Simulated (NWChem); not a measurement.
**An input for C2H6AlClO (SMILES C[CH2][Al]([OH])[Cl])**

The species is C2H6AlClO (11 atoms), meant as a singlet with charge 0. SMILES: `C[CH2][Al]([OH])[Cl]`. The shape is that of a PBE0-D4/def2-TZVP optimisation. This is one conformer, not always the lowest.

```xyz
11

C    -0.7158   -0.1983   -1.5119
C    -0.0789   -0.7575   -0.2409
Al    0.4973    0.5496    1.0732
O     1.2226    0.0464    2.5138
Cl    0.2433    2.6163    0.7543
H    -0.0307    0.4590   -2.0526
H    -1.6082    0.3923   -1.2915
H    -1.0131   -0.9964   -2.1981
H     0.7941   -1.3753   -0.4853
H    -0.7682   -1.4429    0.2677
H     1.5231    0.6498    3.1916
```

Settings wanted:

```yaml
task: gradient
method: DFT
functional: PBE0
dispersion: none
basis_set: def2-SVP
reference: RKS
relativity: none
integration_grid: fine
SCF_convergence_threshold: 1e-08
iteration_cap: 100
symmetry: none
module: dft
```

Question: Write the NWChem 7.3.0 input and the command.

Answer: This one ran through:

run.py:
```python
from ase import Atoms
from ase.calculators.nwchem import NWChem

molecule = Atoms('CCAlOClHHHHHH', positions=[
    [-0.715800, -0.198300, -1.511900],
    [-0.078900, -0.757500, -0.240900],
    [0.497300, 0.549600, 1.073200],
    [1.222600, 0.046400, 2.513800],
    [0.243300, 2.616300, 0.754300],
    [-0.030700, 0.459000, -2.052600],
    [-1.608200, 0.392300, -1.291500],
    [-1.013100, -0.996400, -2.198100],
    [0.794100, -1.375300, -0.485300],
    [-0.768200, -1.442900, 0.267700],
    [1.523100, 0.649800, 3.191600],
])

calc = NWChem(
    label='c2h6alclo',
    theory='dft',
    memory='2200 mb',
    basis='def2-SVP',
    basispar='spherical bse',
    dft={'xc': 'pbe0', 'mult': '1', 'grid': 'fine', 'convergence': 'energy 1e-08', 'iterations': '100', 'mulliken': None},
)
molecule.calc = calc

forces = molecule.get_forces()
print("Total energy (eV):", round(molecule.get_potential_energy(), 6))
print("forces (eV/A):")
for s, f in zip(molecule.symbols, forces):
    print(f"{s:2s} {f[0]:10.5f} {f[1]:10.5f} {f[2]:10.5f}")
print("dipole (e A):", molecule.get_dipole_moment().round(4))
```

```bash
$ export ASE_NWCHEM_COMMAND="nwchem PREFIX.nwi > PREFIX.nwo"
$ python run.py
```

Calculated total energy: -857.03123 Eh, largest force 0.319 eV/Å.

Time and hardware: the NWChem run behind this (11 atoms in its input) took 37 s of wall time on one thread of AMD EPYC 7R43 (Zen 3). The host was shared with other jobs.
